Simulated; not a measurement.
Values are calculated unless marked as measured or tabulated.
The magnesium ion Mg3+, 9 electrons, occupied as [He] 2s2 2p5 (the NIST ground configuration).

Code: a radial shooting solver on a logarithmic mesh with Libxc functionals. Model: scalar-relativistic Kohn-Sham, LDA (Slater exchange, Perdew-Wang correlation), spin-unpolarised, spherical densities, finite nucleus; Fermi nuclear charge, rms radius 3.057 fm.

Energy parts (Ry):
| part | energy |
|---|---|
| total | -391.23869 |
| kinetic | 391.38050 |
| electron-nucleus | -907.70715 |
| Hartree | 153.35261 |
| exchange-correlation | -28.26464 |

Orbitals (lengths in bohr, moments of r in powers of bohr):
orbital  occ.  eigenvalue (Ry)     <r^4>
1s          2        -96.34786  0.001390
2s          2         -9.44047    0.5433
2p          5         -7.07782    0.5919

The highest occupied level is 2p at -96.299 eV. The density falls to 0.001 e/bohr^3 at r = 2.04 bohr. The electron density at the nucleus is 1153 e/bohr^3 (large components only).

Run time: the calculation behind this needed 0.05 s of wall time on one thread (processor not recorded).
